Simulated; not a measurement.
## Which method gave which barrier?

Saddle point of CH9FSi2, singlet (CH₈Si₂ ([CH3][SiH2][SiH3]) + HF → CH₅FSi ([CH3][SiH2][F]) + SiH₄; bonds formed: Si1–F7, Si2–H6; bonds broken: Si1–Si2, H6–F7), PBE0-D4/def2-TZVP structure:

```xyz
13
angstrom
Si 0.1767 -0.8108 0.1672
Si -0.5551 1.4255 1.2149
H -1.2678 -0.9357 0.5927
H 0.8427 -1.8494 0.9826
C 0.1336 -0.9764 -1.6834
H 1.0001 0.7340 0.5815
F 1.9222 0.1471 0.1109
H -1.6562 1.6654 0.2490
H -1.0736 0.8951 2.4988
H 0.1437 2.7201 1.4704
H -0.5060 -1.8180 -1.9610
H -0.2927 -0.0748 -2.1301
H 1.1324 -1.1219 -2.0934
```

Basis: def2-TZVPP, with def2-QZVPP for the basis limit; cores frozen in the correlated methods. Extrapolation: Hartree–Fock as exp(−7.88 √X), correlation as X^−2.97. Four methods, as single points on the PBE0-D4 structures, gave these electronic barriers from the start structure: 126.6, 147.7, 167.2, 228.4 kJ/mol.

Task: The methods were, in alphabetical order, CCSD(T), HF, PBE-D4, PBE0-D4. Which gave which? (A judgement: the text doesn't fix the answer.)

Result: Computed: PBE-D4 126.6; PBE0-D4 147.7; CCSD(T) 167.2; HF 228.4 kJ/mol. For comparison, CCSD(T) at an estimated basis limit (MP2 extrapolated from triple and quadruple zeta, plus CCSD(T) − MP2 in triple zeta) gives 163.4 kJ/mol.

T1 diagnostic: at most 0.014.

Labels in which every atom is bracketed show which atoms are joined, not bond orders.

For scale, one of the runs: CCSD(T)/def2-TZVPP, 272 basis functions, launched by `dft run in.yaml --threads 8 --pin off --events-out ev --progress --plain --max-ram 19148MiB`. Time: 100 s of wall clock on 8 CPU threads of an Arm Neoverse V1; the host was shared. Peak host memory: 6.9 GiB.
